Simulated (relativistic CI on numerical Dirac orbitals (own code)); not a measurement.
Cf³⁸⁺: q coefficients and field-shift factors

Computed by Dirac-Coulomb-Breit CI, KLI orbitals optimised for each configuration, derivatives by finite differences, unscaled Slater integrals, QED left out (own radial code, finite nucleus).

CI space (outside the closed core [Kr] 4d10): 4f¹⁴, 4f¹³5s, 4f¹²5s², 4f¹³5p, 4f¹²5s5p, 4f¹³5d, 4f¹²5p², 4f¹²5s5d. Levels of other configurations are missing.

With x = (α/α₀)² − 1 an excitation energy changes as ω = ω₀ + qx; K = 2q/ω₀ is the relative enhancement. Terms are leading LS components, so labels can repeat. The field-shift factor is F = δν/δ⟨r²⟩ for the transition from the lowest level.

Lowest level 4f¹⁴ ¹S0.

| Level | ω₀ (cm⁻¹) | q (cm⁻¹) | K | F (GHz/fm²) |
| --- | --- | --- | --- | --- |
| 4f¹³5s ³F°4 | 1873828 | -2.08e+06 | -2.22 | 7550 |
| 4f¹³5s ¹F°3 | 1882045 | -2.076e+06 | -2.21 | 7540 |
| 4f¹³5s ³F°2 | 2011299 | -1.953e+06 | -1.94 | 7570 |
| 4f¹³5s ³F°3 | 2017620 | -1.951e+06 | -1.93 | 7560 |
| 4f¹³5p ³D3 | 2543544 | -1.902e+06 | -1.5 | 1170 |
| 4f¹³5p ³G4 | 2548000 | -1.901e+06 | -1.49 | 1170 |
| 4f¹³5p ³G3 | 2680579 | -1.777e+06 | -1.33 | 1200 |
| 4f¹³5p ³F2 | 2692714 | -1.77e+06 | -1.31 | 1190 |
| 4f¹³5p ³G5 | 3469541 | -525800 | -0.303 | 196 |
| 4f¹³5p ¹D2 | 3474404 | -523400 | -0.301 | 196 |
| 4f¹³5p ¹F3 | 3485979 | -525400 | -0.301 | 197 |
| 4f¹³5p ³F4 | 3498322 | -524100 | -0.3 | 197 |
| 4f¹³5p ³D1 | 3595147 | -398800 | -0.222 | 217 |

At this charge energies of transitions that change n are usually good to better than 1 %, and those within a shell (Δn = 0) to a few per cent.
